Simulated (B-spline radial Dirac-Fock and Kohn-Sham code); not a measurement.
# Successive ionisation energies of thorium: Dirac-Fock against NIST

These are calculated numbers from a B-spline atomic structure program; the model is ΔSCF Dirac-Fock with Breit, self-energy and vacuum polarisation, finite nucleus, configuration average. Each value is the difference of the configuration-average energies of two neighbouring ions in their tabulated ground configurations. No correlation. NIST's values refer to the lowest levels; many for high charge states are themselves semi-empirical or theoretical. Where a p, d or f shell is open in either ion the computed value averages over both j values and all terms, while the table refers to the lowest levels; that difference holds spin-orbit splitting (largest in heavy or highly charged ions), term energies where several electrons share open shells, and correlation, and it can reach 10 % or more.

| ion | configuration | computed (eV) | NIST (eV) | kind | NIST − computed (eV) |
| --- | --- | --- | --- | --- | --- |
| Th³²⁺ | [Kr] 4d10 4f12 | 1279.9 | 1240 ± 60 | theoretical | -39.93 |
| Th³³⁺ | [Kr] 4d10 4f11 | 1342.9 | 1310 ± 60 | theoretical | -32.86 |
| Th³⁴⁺ | [Kr] 4d10 4f10 | 1406.9 | 1380 ± 70 | theoretical | -26.87 |
| Th³⁵⁺ | [Kr] 4d10 4f9 | 1472.0 | 1460 ± 70 | theoretical | -11.96 |
| Th³⁶⁺ | [Kr] 4d10 4f8 | 1538.1 | 1530 ± 80 | theoretical | -8.12 |
| Th³⁷⁺ | [Kr] 4d10 4f7 | 1605.3 | 1600 ± 80 | theoretical | -5.34 |
| Th³⁸⁺ | [Kr] 4d10 4f6 | 1673.6 | 1680 ± 80 | theoretical | +6.39 |
| Th³⁹⁺ | [Kr] 4d10 4f5 | 1742.9 | 1760 ± 90 | theoretical | +17.07 |
| Th⁴⁰⁺ | [Kr] 4d10 4f4 | 1813.3 | 1830 ± 90 | theoretical | +16.70 |
| Th⁴¹⁺ | [Kr] 4d10 4f3 | 1884.7 | 1910 ± 100 | theoretical | +25.29 |
| Th⁴²⁺ | [Kr] 4d10 4f2 | 1957.1 | 1980 ± 100 | theoretical | +22.86 |
| Th⁴³⁺ | [Kr] 4d10 4f1 | 2030.6 | 2060 ± 100 | theoretical | +29.39 |
| Th⁴⁴⁺ | [Kr] 4d10 | 2409.0 | 2390 ± 4 | theoretical | -18.99 |

Question: Where in this range is the largest relative jump, and why?

Answer: From Th⁴³⁺ (2030.6 eV) to Th⁴⁴⁺ (2409.0 eV), a factor of 1.19. The configuration goes from [Kr] 4d10 4f1 to [Kr] 4d10, so the next electron comes out of a deeper subshell.
